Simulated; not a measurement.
C3H9Al⁻, that is AlH2(iPr) with one electron more. Charge -1, multiplicity 2. Geometry r2SCAN-D4/def2-SVP, that of the neutral singlet; atoms count from 1.

```tsv
atom	x (Å)	y (Å)	z (Å)
Al1	-1.011	-1.586	-0.335
H2	-0.690	-2.490	-1.609
H3	-2.322	-1.881	0.526
C4	0.249	-0.165	0.212
C5	-0.375	0.918	1.103
C6	1.041	0.445	-0.954
H7	0.977	-0.729	0.841
H8	-0.896	0.496	1.977
H9	-1.113	1.524	0.548
H10	0.390	1.622	1.481
H11	1.820	1.142	-0.593
H12	1.542	-0.321	-1.568
H13	0.387	1.025	-1.629
```

The highest occupied level of the charge -1 doublet lies above zero (up to 1.54 eV). Energy differences put its binding near zero (0.02 eV; vertical, to the charge 0 singlet, at PBE0-D4/def2-TZVPD), which leaves it undecided.

(1) Estimate the Mulliken populations from the PBE0/def2-TZVPD orbitals of the program.

(2) Where does the spin sit?

(3) And the Mayer bond orders between bonded heavy atoms (over 0.3)?

## Answers

(1) 
```tsv
atom	charge (e)	spin (α − β)
Al1	-0.70	1.04
H2	-0.11	-0.03
H3	-0.10	-0.04
C4	0.89	-0.22
C5	-1.21	0.18
C6	-1.24	0.22
H7	-0.03	0.07
H8	0.20	0.02
H9	0.34	-0.12
H10	0.21	0.00
H11	0.21	0.00
H12	0.20	0.02
H13	0.35	-0.13
```
Mulliken values and Mayer orders depend strongly on the basis. With diffuse functions, as here, like atoms can get unlike values, and bond orders can come out too low or too high.

(2) Summed by element: Al 1.04, H -0.21, C 0.17, of 1 unpaired in all. Largest on single atoms: Al1 1.04, C4 -0.22, C6 0.22.

(3) C4–C5 0.75 (1.54 Å); C4–C6 0.72 (1.54 Å). Values over 0.3 also appear between atoms too far apart for a bond (Al1–C5 0.51 at 2.96 Å; Al1–C6 0.57 at 2.95 Å); they arise where an orbital or an unpaired electron spreads over both atoms.
